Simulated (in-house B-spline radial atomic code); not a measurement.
Atomic self-consistent-field run: Md8+. Level of theory: scalar-relativistic (X2C) BHandHLYP, spin-polarised, spherical fractional occupations, exact exchange averaged over the configuration, Fermi nucleus of rms radius 5.89206 fm; calculated with a radial B-spline atomic code at the basis-set limit.

Command:
```bash
python run_scf.py task.json out
```
Settings (nuclear radius in fm, mass in u):
```
Z                101
configuration    [Rn] 5f7
hamiltonian      x2c
method           bhandhlyp
spin_polarised   True
nucleus          fermi
rms_radius       5.89206
atomic_mass      258.09843
speed_of_light   137.035999084
exact_exchange   averaged over the configuration
```

Output (hartree, bohr):
```
 radial grid: 67 intervals, B-splines of order 8, outer radius 22.069 bohr

 iter        energy (Eh)    residual
    1      -35611.832852    2.12e+00
    2      -35636.321366    7.32e-01
    3      -35644.688717    2.23e-01
    4      -35645.241522    7.95e-02
    5      -35645.293313    2.29e-02
    6      -35645.300095    5.32e-03
    7      -35645.300701    5.02e-04
    8      -35645.300704    1.00e-04
    9      -35645.300704    4.27e-06
   10      -35645.300704    2.81e-07

 total energy                    -35645.30070
 kinetic                           46283.0621
 electron-nucleus                 -94063.5279
 Hartree                           12710.8691
 exact exchange                     -283.4769
 exchange-correlation               -292.2271

 orbital      occ     eigenvalue          <r>       <r^2>       <1/r>       r_max
 1s up      1.000     -5369.7418    0.0108029   0.0001723     175.207    0.005651
 1s down    1.000     -5369.7421    0.0108029   0.0001723     175.207    0.005651
 2s up      1.000     -1048.9833     0.048348  0.00284905     42.6407     0.04127
 2s down    1.000     -1048.9806    0.0483475  0.00284899      42.641     0.04127
 2p up      3.000      -849.9618    0.0464943  0.00267425      28.208     0.03555
 2p down    3.000      -849.9589    0.0464937  0.00267416     28.2083     0.03555
 3s up      1.000      -278.1414     0.127234   0.0187081     14.7359      0.1186
 3s down    1.000      -278.0692      0.12722   0.0187041     14.7384      0.1186
 3p up      3.000      -223.5667     0.133043     0.02068     10.9962      0.1228
 3p down    3.000      -223.4844     0.133026   0.0206749      10.998      0.1228
 3d up      5.000      -178.7374     0.123051   0.0177005     9.73314      0.1015
 3d down    5.000      -178.6540     0.123022   0.0176922     9.73531      0.1015
 4s up      1.000       -79.2036     0.274413   0.0851859     6.14839      0.2632
 4s down    1.000       -79.1605     0.274456   0.0852028     6.14555      0.2632
 4p up      3.000       -61.2183     0.297831    0.100917     4.88345       0.284
 4p down    3.000       -61.1810     0.297806     0.10088     4.88251       0.284
 4d up      5.000       -44.2016     0.309686    0.110349     4.30101      0.2881
 4d down    5.000       -44.1573     0.309535    0.110197     4.30133      0.2881
 5s up      1.000       -22.5539     0.557484    0.347343     2.72583      0.5352
 5s down    1.000       -22.3228     0.555242    0.344595     2.74217      0.5339
 5p up      3.000       -16.6764     0.626146    0.439647     2.22238      0.5952
 5p down    3.000       -16.3746     0.623512    0.436084     2.23506      0.5933
 4f up      7.000       -27.7157     0.299101    0.103736     3.93672      0.2458
 4f down    7.000       -27.6195     0.299311    0.103837     3.93306      0.2461
 5d up      5.000       -10.7109      0.71734     0.58212     1.86082      0.6635
 5d down    5.000       -10.3062     0.715332    0.579305     1.86806       0.661
 6s up      1.000        -6.9890        1.139     1.44138     1.22375        1.08
 6s down    1.000        -6.8000      1.15202      1.4735     1.20131       1.086
 6p up      3.000        -5.2190      1.32939      1.9653    0.995048        1.25
 6p down    3.000        -5.0878      1.34941     2.02248    0.972839       1.262
 5f up      7.000        -5.1655     0.894485    0.925329     1.44026      0.7685
```

Run time, properties included: 0.64 s on 1 thread of Intel(R) Xeon(R) Platinum 8488C, on a shared host.

One-electron X2C: radii and densities carry no picture-change correction, so inner-shell <1/r> comes out high (for 1s by about 2 % at Z = 33, 5 % at 54, 10 % at 75, 30 % at 118) and <r> low.
